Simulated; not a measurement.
Nudged elastic band run: Cl$_{4}$GeH

The input (input.yaml):

```yaml
crystal:
  periodic: [false, false, false]
  atoms:
    - { symbol: Ge, position_ang: [0.003313, 0.0, -0.175815] }
    - { symbol: Cl, position_ang: [0.019455, 0.0, 1.949097] }
    - { symbol: Cl, position_ang: [2.003798, 0.0, -0.893588] }
    - { symbol: Cl, position_ang: [-1.001825, 1.737833, -0.875468] }
    - { symbol: Cl, position_ang: [-1.001825, -1.737833, -0.875468] }
    - { symbol: H, position_ang: [-0.020615, 0.0, 5.263342] }
magnetization:
  spin_polarized: true
  initial_magnetization: 1
basis:
  gaussian: { orbitals: def2-SVP }
hamiltonian:
  xc: pbe0
  dispersion: d4
neb:
  order_check: false
  images: 5
  f_tol: 0.03
  max_iterations: 60
  final_atoms:
    - { symbol: Ge, position_ang: [-0.10074677, -8.9e-07, -0.03657973] }
    - { symbol: Cl, position_ang: [0.8288426, 1.359e-05, 3.21724095] }
    - { symbol: Cl, position_ang: [1.90701425, -1.94e-06, -0.84865857] }
    - { symbol: Cl, position_ang: [-1.12462618, 1.75790764, -0.79494884] }
    - { symbol: Cl, position_ang: [-1.12462632, -1.75791136, -0.79494578] }
    - { symbol: H, position_ang: [-0.38355658, -7.03e-06, 3.64999197] }
  initial_path:
    images:
      - { positions_ang: [[0.003313, 0.0, -0.175815], [0.019455, 0.0, 1.949097], [2.003798, 0.0, -0.893588], [-1.001825, 1.737833, -0.875468], [-1.001825, -1.737833, -0.875468], [-0.020615, 0.0, 5.263342]] }
      - { positions_ang: [[0.00218909, 0.0, -0.11720999], [0.01301667, 0.0, 2.12273134], [2.03365926, 0.0, -0.8422148], [-1.01645607, 1.76238867, -0.83005061], [-1.01645607, -1.76238867, -0.83005061], [-0.01365187, 0.0, 4.88889467]] }
      - { positions_ang: [[0.00106518, 0.0, -0.05860498], [0.00657834, 0.0, 2.29636568], [2.06352052, 0.0, -0.79084161], [-1.03108714, 1.78694433, -0.78463322], [-1.03108714, -1.78694433, -0.78463322], [-0.00668875, 0.0, 4.51444735]] }
      - { positions_ang: [[-5.873e-05, 0.0, 3.0e-08], [0.00014001, 0.0, 2.47000003], [2.09338177, 0.0, -0.73946841], [-1.04571822, 1.8115, -0.73921583], [-1.04571822, -1.8115, -0.73921583], [0.00027438, 0.0, 4.14000002]] }
      - { positions_ang: [[-0.03362141, -3.0e-07, -0.01219322], [0.27637421, 4.53e-06, 2.71908033], [2.03125926, -6.5e-07, -0.77586513], [-1.07202087, 1.79363588, -0.7577935], [-1.07202092, -1.79363712, -0.75779248], [-0.12766927, -2.34e-06, 3.976664]] }
      - { positions_ang: [[-0.06718409, -6.0e-07, -0.02438648], [0.5526084, 9.06e-06, 2.96816064], [1.96913676, -1.3e-06, -0.81226185], [-1.09832353, 1.77577176, -0.77637117], [-1.09832362, -1.77577424, -0.77636913], [-0.25561293, -4.68e-06, 3.81332798]] }
      - { positions_ang: [[-0.10074677, -8.9e-07, -0.03657973], [0.8288426, 1.359e-05, 3.21724095], [1.90701425, -1.94e-06, -0.84865857], [-1.12462618, 1.75790764, -0.79494884], [-1.12462632, -1.75791136, -0.79494578], [-0.38355658, -7.03e-06, 3.64999197]] }
```

Command:

```bash
$ dft run input.yaml --threads 4 --pin off --max-ram 5120MiB --backend cpu --events-out ev --progress --plain --runs-dir out
```

Output, in part (warnings, iteration lines, the closing report on the highest movable image, with atoms numbered from 0):

```
NEB end point (image 0): max|allowed force component| = 2.324e-2 eV/Å (the criterion of neb.relax_end_points is 1.000e-2)
NEB end point (image 6): max|allowed force component| = 1.338e-2 eV/Å (the criterion of neb.relax_end_points is 1.000e-2)
NEB iter   1: max|band force component| = 3.930e0 eV/Å  barrier→ = 0.5020 eV  barrier← = 1.1482 eV  Δτ_max = 0.2000 Å  (210 SCF iters)
NEB iter   2: max|band force component| = 1.710e0 eV/Å  barrier→ = 0.1259 eV  barrier← = 0.7720 eV  Δτ_max = 0.0941 Å  (162 SCF iters)
NEB iter   3: max|band force component| = 6.469e-1 eV/Å  barrier→ = 0.1632 eV  barrier← = 0.8094 eV  Δτ_max = 0.2000 Å  (154 SCF iters)
NEB iter   4: max|band force component| = 1.271e0 eV/Å  barrier→ = 0.2273 eV  barrier← = 0.8735 eV  Δτ_max = 0.0568 Å  (155 SCF iters)
NEB iter   5: max|band force component| = 5.388e-1 eV/Å  barrier→ = 0.1902 eV  barrier← = 0.8364 eV  CI = image 2  Δτ_max = 0.0483 Å  (148 SCF iters)
NEB iter   6: max|band force component| = 8.127e-1 eV/Å  barrier→ = 0.2089 eV  barrier← = 0.8551 eV  CI = image 2  Δτ_max = 0.0511 Å  (141 SCF iters)
NEB iter   7: max|band force component| = 8.897e-1 eV/Å  barrier→ = 0.2627 eV  barrier← = 0.9089 eV  CI = image 2  Δτ_max = 0.1001 Å  (141 SCF iters)
NEB iter   8: max|band force component| = 3.912e-1 eV/Å  barrier→ = 0.3237 eV  barrier← = 0.9699 eV  CI = image 2  Δτ_max = 0.0685 Å  (145 SCF iters)
NEB iter   9: max|band force component| = 4.766e-1 eV/Å  barrier→ = 0.3228 eV  barrier← = 0.9689 eV  CI = image 2  Δτ_max = 0.0342 Å  (137 SCF iters)
NEB iter  10: max|band force component| = 4.315e-2 eV/Å  barrier→ = 0.3294 eV  barrier← = 0.9756 eV  CI = image 2  Δτ_max = 0.0118 Å  (130 SCF iters)
NEB iter  11: max|band force component| = 1.164e-2 eV/Å  barrier→ = 0.3294 eV  barrier← = 0.9755 eV  CI = image 2  Δτ_max = 0.0000 Å  (287 SCF iters)
Total energy: -106580.78082859 eV, -3916.7714524026 hartree
Atom 0 at    -0.004914     0.000001     0.053660 Å, force    -0.000836     0.000000     0.012074 eV/Å
Atom 1 at    -0.014500     0.000002     2.313904 Å, force     0.005440    -0.000000     0.004526 eV/Å
Atom 2 at     2.013791     0.000000    -0.647500 Å, force     0.000008    -0.000000    -0.007408 eV/Å
Atom 3 at    -1.005173     1.743439    -0.673038 Å, force     0.000023     0.000022    -0.004399 eV/Å
Atom 4 at    -1.005173    -1.743439    -0.673035 Å, force     0.000023    -0.000022    -0.004399 eV/Å
Atom 5 at     0.018269    -0.000002     4.018110 Å, force    -0.004657     0.000000    -0.000394 eV/Å
Dipole moment:     0.000567     0.000000     0.156336 e Å
```

The run converged. A vibrational analysis at the climbing image gives one clearly imaginary mode, 901i cm⁻¹: a first-order saddle point.

Final band (atoms are numbered from 1 in the order of the input):

| image | path coordinate (Å) | energy (kJ/mol) | Ge1–Cl2 (Å) | Cl2–H6 (Å) |
| --- | --- | --- | --- | --- |
| 0 | 0.00 | 0.0 | 2.12 | 3.31 |
| 1 | 0.69 | 3.0 | 2.13 | 2.56 |
| 2 | 1.38 | 31.8 | 2.26 | 1.70 |
| 3 | 1.90 | -43.3 | 2.84 | 1.30 |
| 4 | 2.42 | -54.9 | 3.21 | 1.29 |
| 5 | 2.94 | -60.3 | 3.43 | 1.29 |
| 6 | 3.46 | -62.3 | 3.38 | 1.29 |

The run took 2.3 min on 4 threads of Intel(R) Xeon(R) Platinum 8223CL CPU @ 3.00GHz (Skylake/Cascade Lake) (shared host), peak memory 0.48 GiB.
